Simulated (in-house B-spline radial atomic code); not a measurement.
Orbital energies and mean radii along the 71-electron series, configuration [Xe] 4f14 5d3. The effective charge is n√(-2ε), a non-relativistic measure. Computed with an all-electron radial atomic-structure program (B-spline basis): Dirac-Hartree-Fock, average of the configuration, finite nuclei.

```
  ion   Z  energy of 4f5/2 (Eh)  mean radius of 4f5/2 (bohr)  energy of 4f7/2 (Eh)  mean radius of 4f7/2 (bohr)  energy of 5d5/2 (Eh)  mean radius of 5d5/2 (bohr)  energy of 4d5/2 (Eh)  mean radius of 4d5/2 (bohr)  effective charge of 4f5/2
 Ta2+  73               -2.0928                      0.62197               -2.0128                      0.63197              -0.83608                       2.0004                -9.766                      0.52851                     8.1834
  W3+  74               -2.9588                      0.59262               -2.8698                      0.60154               -1.3333                       1.7697               -10.901                      0.51644                     9.7304
 Re4+  75                     ?                            ?                     ?                            ?                     ?                            ?                     ?                            ?                          ?
 Os5+  76               -4.9816                      0.54395               -4.8722                       0.5515               -2.5181                       1.4917               -13.467                      0.49346                     12.626
 Ir6+  77                     ?                            ?                     ?                            ?                     ?                            ?                     ?                            ?                          ?
 Pt7+  78               -7.3419                      0.50464               -7.2084                      0.51137               -3.9226                       1.3158               -16.374                      0.47204                     15.328
 Au8+  79               -8.6389                      0.48754               -8.4921                      0.49398               -4.7007                       1.2475               -17.945                       0.4619                     16.627
 Hg9+  80               -10.011                      0.47181               -9.8495                      0.47802               -5.5274                       1.1882               -19.591                      0.45214                     17.898
Tl10+  81               -11.456                      0.45727               -11.279                      0.46328               -6.4015                       1.1357                -21.31                      0.44273                     19.146
Pb11+  82               -12.972                      0.44377               -12.779                       0.4496               -7.3222                       1.0888               -23.102                      0.43367                     20.374
Bi12+  83               -14.559                      0.43117               -14.349                      0.43686               -8.2887                       1.0465               -24.964                      0.42493                     21.585
Po13+  84               -16.216                      0.41938               -15.988                      0.42495               -9.3003                       1.0081               -26.896                      0.41652                      22.78
At14+  85                     ?                            ?                     ?                            ?                     ?                            ?                     ?                            ?                          ?
Rn15+  86               -19.736                      0.39789               -19.467                      0.40327               -11.457                      0.94053               -30.965                      0.40059                     25.131
```

Q: Fill in the row of Re4+.

A: energy of 4f5/2 (Eh): -3.9252; mean radius of 4f5/2 (bohr): 0.56687; energy of 4f7/2 (Eh): -3.8265; mean radius of 4f7/2 (bohr): 0.575; energy of 5d5/2 (Eh): -1.8964; mean radius of 5d5/2 (bohr): 1.6114; energy of 4d5/2 (Eh): -12.138; mean radius of 4d5/2 (bohr): 0.50475; effective charge of 4f5/2: 11.207.

Q: Fill in the row of Ir6+.

A: energy of 4f5/2 (Eh): -6.1218; mean radius of 4f5/2 (bohr): 0.52334; energy of 4f7/2 (Eh): -6.0008; mean radius of 4f7/2 (bohr): 0.53043; energy of 5d5/2 (Eh): -3.1944; mean radius of 5d5/2 (bohr): 1.3957; energy of 4d5/2 (Eh): -14.88; mean radius of 4d5/2 (bohr): 0.48256; effective charge of 4f5/2: 13.996.

Q: Fill in the row of At14+.

A: energy of 4f5/2 (Eh): -17.942; mean radius of 4f5/2 (bohr): 0.40831; energy of 4f7/2 (Eh): -17.694; mean radius of 4f7/2 (bohr): 0.41378; energy of 5d5/2 (Eh): -10.357; mean radius of 5d5/2 (bohr): 0.97289; energy of 4d5/2 (Eh): -28.896; mean radius of 4d5/2 (bohr): 0.40841; effective charge of 4f5/2: 23.962.

Q: How does the screening of 4f5/2 change?

A: Z less the effective charge goes from 64.82 at Z = 73 to 60.87 at Z = 86; as the effective charge is taken from the energy by the non-relativistic formula, relativistic binding enters this too.

Timing: 14 timed runs behind this took 1.2 to 2.2 s of wall time each (median 1.6 s), on one thread (processor not recorded).
